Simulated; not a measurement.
The same ligand exchange along the group F, Cl, Br, I.

Program: an electronic-structure code. Geometries: PBE0-D4/def2-TZVP. ΔE: electronic, gas phase. CCSD(T)/CBS is the MP2 limit (def2-TZVPP, def2-QZVPP) plus CCSD(T) − MP2 in def2-TZVPP, frozen cores. This one scheme is used for every species. For Br, Ge outer-core shells are correlated without core-valence functions, which leaves a few kJ/mol of doubt a bond. Scalar relativity is left out up to krypton.

**Question.** Order these by ΔE at CCSD(T)/CBS, lowest first. (Estimate.)
A. `[F][GeH3]` + `C1=CN1` → `[GeH3][N]1C=C1` + H–F
B. `[GeH3][Br]` + `C1=CN1` → `[GeH3][N]1C=C1` + HBr
C. `[Cl][GeH3]` + `C1=CN1` → `[GeH3][N]1C=C1` + HCl

**Answer.** A (+61.8 kJ/mol), C (+82.2 kJ/mol), B (+92.2 kJ/mol).

Largest T1 diagnostic: 0.013, for `[GeH3][N]1C=C1`.

Wall-clock times of runs on species here: PBE0-D4/def2-TZVP vibrational analysis (8 runs), 1.2 s to 2.4 min each. They ran on 2 to 4 threads of AMD EPYC 7R13 or Arm Neoverse V2 (where recorded). Some shared hosts; development build.
